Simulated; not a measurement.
Bk XXXIX, 59 electrons, occupied as [Kr] 4d10 4f13 (the NIST ground configuration).

All-electron calculation, scalar-relativistic Kohn-Sham, PBE, spin-polarised, spherical densities, finite nucleus; open shells are filled with parallel spins first (spin-orbit coupling, left out, can overturn this in heavy ions); Fermi nuclear charge, rms radius 5.82 fm (estimated from 0.836 A^(1/3) + 0.57 fm). Program: a radial shooting solver on a logarithmic mesh with Libxc functionals.

Energy parts (hartree):
total: -31301.0540
kinetic: 37768.0534
electron-nucleus: -77115.5965
Hartree: 8514.3205
exchange-correlation: -467.8313

Orbitals (lengths in bohr, moments of r in powers of bohr; <r^-3> diverges for s and p1/2; r(max) is where P^2 peaks):
1s down: occ. 1; eigenvalue (hartree) -4902.167; <r^4> 1.471e-07; r(max) 0.007360; <r^2> 0.0002247
1s up: occ. 1; eigenvalue (hartree) -4902.167; <r^4> 1.471e-07; r(max) 0.007360; <r^2> 0.0002247
2s up: occ. 1; eigenvalue (hartree) -974.7290; <r^4> 0.00001956; r(max) 0.04443; <r^2> 0.003330
2s down: occ. 1; eigenvalue (hartree) -974.7270; <r^4> 0.00001956; r(max) 0.04443; <r^2> 0.003330
2p up: occ. 3; eigenvalue (hartree) -803.2788; <r^4> 0.00001882; r(max) 0.03856; <r^2> 0.003065; <r^-3> 59760
2p down: occ. 3; eigenvalue (hartree) -803.2770; <r^4> 0.00001881; r(max) 0.03856; <r^2> 0.003065; <r^-3> 59760
3s up: occ. 1; eigenvalue (hartree) -285.0142; <r^4> 0.0006825; r(max) 0.1261; <r^2> 0.02127
3s down: occ. 1; eigenvalue (hartree) -284.9640; <r^4> 0.0006822; r(max) 0.1261; <r^2> 0.02126
3p up: occ. 3; eigenvalue (hartree) -237.9148; <r^4> 0.0008453; r(max) 0.1301; <r^2> 0.02326; <r^-3> 14880
3p down: occ. 3; eigenvalue (hartree) -237.8605; <r^4> 0.0008449; r(max) 0.1301; <r^2> 0.02326; <r^-3> 14880
3d up: occ. 5; eigenvalue (hartree) -200.4371; <r^4> 0.0006538; r(max) 0.1065; <r^2> 0.01942; <r^-3> 1574
3d down: occ. 5; eigenvalue (hartree) -200.3947; <r^4> 0.0006533; r(max) 0.1065; <r^2> 0.01941; <r^-3> 1574
4s up: occ. 1; eigenvalue (hartree) -107.5588; <r^4> 0.01267; r(max) 0.2781; <r^2> 0.09461
4s down: occ. 1; eigenvalue (hartree) -107.4847; <r^4> 0.01268; r(max) 0.2781; <r^2> 0.09464
4p up: occ. 3; eigenvalue (hartree) -91.87836; <r^4> 0.01747; r(max) 0.2987; <r^2> 0.1104; <r^-3> 4199
4p down: occ. 3; eigenvalue (hartree) -91.81018; <r^4> 0.01748; r(max) 0.2987; <r^2> 0.1104; <r^-3> 4196
4d up: occ. 5; eigenvalue (hartree) -77.40934; <r^4> 0.02032; r(max) 0.2995; <r^2> 0.1166; <r^-3> 417.4
4d down: occ. 5; eigenvalue (hartree) -77.34201; <r^4> 0.02035; r(max) 0.2995; <r^2> 0.1167; <r^-3> 417.0
4f up: occ. 7; eigenvalue (hartree) -62.80451; <r^4> 0.01848; r(max) 0.2540; <r^2> 0.1060; <r^-3> 98.63
4f down: occ. 6; eigenvalue (hartree) -62.72662; <r^4> 0.01853; r(max) 0.2541; <r^2> 0.1061; <r^-3> 98.55

The highest occupied level is 4f down at -1706.9 eV. Summed over all electrons, <r^2> = 3.798 bohr^2, which gives a Langevin (diamagnetic) susceptibility term of -3.01 x 10^-6 cm^3/mol. The spin density at the nucleus is -25.66 e/bohr^3 (1s 0.06, 2s -5.42, 3s -49.33, 4s 29.02). The density falls to 0.001 e/bohr^3 at r = 1.00 bohr. The electron density at the nucleus is 1.052e+07 e/bohr^3 (large components only). Spin moment in Bohr magnetons: 1.

The calculation behind this took 0.2 s of wall time on one thread (processor not recorded).
